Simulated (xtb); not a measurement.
Here is a job for xtb.
```
$ xtb mol.xyz --gfn 0 --alpb hexane --json

# file mol.xyz
5

C     -0.01148162     0.02136311    -1.19190098
C      0.00092956    -0.00172957     0.09649676
H      0.00249612     0.94826436    -1.73006124
H     -0.03614064    -0.88566416    -1.76255958
O      0.01211961    -0.02255018     1.25813077
```

Q: What does this run give for the total energy, partial charges in atom order, HOMO-LUMO gap?

A: 
```
Item                                                                  Result
-----------------------------  ---------------------------------------------
total energy                                                      -8.5809 Eh
partial charges in atom order  C1 -0.42, C2 0.43, H3 0.23, H4 0.23, O5 -0.46
HOMO-LUMO gap                                                        3.81 eV
```
